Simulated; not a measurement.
Species: Xe2+. Configuration: [Kr] 4d8 5s2 5p4 6p2 (not the ground configuration).

Method: Dirac Kohn-Sham, RPBE, spin-unpolarised, spherical densities, point nucleus; open shells fill j = l - 1/2 first; computed with a radial shooting solver on a logarithmic mesh with Libxc functionals.

Energy parts (hartree):
part                        energy
total                  -7443.38925
kinetic                 7909.57974
electron-nucleus      -18009.67423
Hartree                 2842.01702
exchange-correlation    -185.31179

Orbitals (lengths in bohr, moments of r in powers of bohr):
| orbital | occ. | eigenvalue (hartree) | <r> | <r^2> |
|---|---|---|---|---|
| 1s1/2 | 2 | -1264.312 | 0.02665 | 0.0009635 |
| 2s1/2 | 2 | -198.4341 | 0.1142 | 0.01543 |
| 2p1/2 | 2 | -186.5243 | 0.09621 | 0.01139 |
| 2p3/2 | 4 | -174.5963 | 0.1020 | 0.01267 |
| 3s1/2 | 2 | -42.16520 | 0.3058 | 0.1070 |
| 3p1/2 | 2 | -37.22346 | 0.2960 | 0.1018 |
| 3p3/2 | 4 | -34.95414 | 0.3076 | 0.1097 |
| 3d3/2 | 4 | -26.27961 | 0.2784 | 0.09171 |
| 3d5/2 | 6 | -25.79959 | 0.2821 | 0.09399 |
| 4s1/2 | 2 | -9.07998 | 0.7089 | 0.5669 |
| 4p1/2 | 2 | -7.31225 | 0.7348 | 0.6137 |
| 4p3/2 | 4 | -6.84438 | 0.7607 | 0.6575 |
| 4d3/2 | 4 | -3.96275 | 0.8371 | 0.8123 |
| 4d5/2 | 4 | -3.88365 | 0.8464 | 0.8303 |
| 5s1/2 | 2 | -1.96236 | 1.645 | 3.025 |
| 5p1/2 | 2 | -1.46732 | 1.817 | 3.710 |
| 5p3/2 | 2 | -1.38965 | 1.879 | 3.965 |
| 5d3/2 | 0 | -0.70265 | 2.499 | 7.142 |
| 5d5/2 | 0 | -0.69343 | 2.526 | 7.295 |
| 6s1/2 | 0 | -0.58957 | 3.735 | 15.45 |
| 6p1/2 | 2 | -0.46491 | 4.235 | 19.86 |
| 6p3/2 | 0 | -0.45078 | 4.338 | 20.83 |

The highest occupied level is 6p1/2 at -12.651 eV. The configuration is held as typed, so some empty levels lie below it. The density falls to 0.001 e/bohr^3 at r = 5.37 bohr.

The calculation behind this took 0.14 s of wall time on one thread (processor not recorded).
